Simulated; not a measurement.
Results of a calculation; reference values are marked as such.
The sulfur ion S+, 15 electrons, occupied as [He] 2s2 2p5 3s2 3p3 3d1 (not the ground configuration). Code: a radial shooting solver on a logarithmic mesh with Libxc functionals. Model: non-relativistic Kohn-Sham, PBE, spin-polarised, spherical densities, point nucleus; open shells are filled with parallel spins first.

Unscreened Slater integrals over Kohn-Sham orbitals (cm^-1). They are taken over the spin-up orbitals.

F0(3d,3d): 81354
F2(3d,3d): 37516
F4(3d,3d): 23326
F0(3d,3p): 95510
F2(3d,3p): 43848
G1(3d,3p): 54554
G3(3d,3p): 32425
F0(3d,3s): 98872
G2(3d,3s): 39798
F0(3d,2p): 115110
F2(3d,2p): 14482
G1(3d,2p): 8397.2
G3(3d,2p): 4714.3
F0(3p,3p): 117870
F2(3p,3p): 59662
F0(3p,3s): 123580
G1(3p,3s): 82367
F0(3p,2p): 160210
F2(3p,2p): 28399
G0(3p,2p): 11215
G2(3p,2p): 11352
F0(3s,3s): 130200
F0(3s,2p): 172840
G1(3s,2p): 13190
F0(2p,2p): 471600
F2(2p,2p): 219780

Derived for the open shells (J is the average intra-shell exchange parameter used in DFT+U). 2p: J = F2/5 = 43960 cm^-1. 3p: J = F2/5 = 11930 cm^-1. 3d: Racah B = F2/49 - 5 F4/441 = 501.2 cm^-1, C = 35 F4/441 = 1851 cm^-1, C/B = 3.69, F4/F2 = 0.622, J = (F2 + F4)/14 = 4346 cm^-1.

The run behind this needed 0.15 s on one thread (processor not recorded).
